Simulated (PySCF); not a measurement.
Calculation: B3LYP-D3(BJ)/def2-TZVP (PySCF 2.14.0). Isolated molecules, 0 K electronic values unless said otherwise. One relaxed conformer stands for a flexible species; it need not be the lowest. B3LYP has the VWN-RPA correlation part, as in Gaussian. Excitations are Tamm–Dancoff values on a coarser integration grid. The basis has no diffuse functions, so Rydberg states are missing or too high.

Reference species (SMILES): `NCBN` (neutral, multiplicity 1).

```json
{
 "S1 oscillator strength": "0.001",
 "S1 excitation (TDA)": "5.54 eV",
 "HOMO": "-6.25 eV"
}
```

Changed species: `NC(B)N`.

Question: Predict the effect on the S1 oscillator strength, S1 excitation (TDA) and HOMO.

Answer: the S1 oscillator strength hardly moves; the S1 excitation (TDA) falls by 1.50 eV, to 4.04 eV; the HOMO decreases by 0.43 eV, to -6.68 eV.
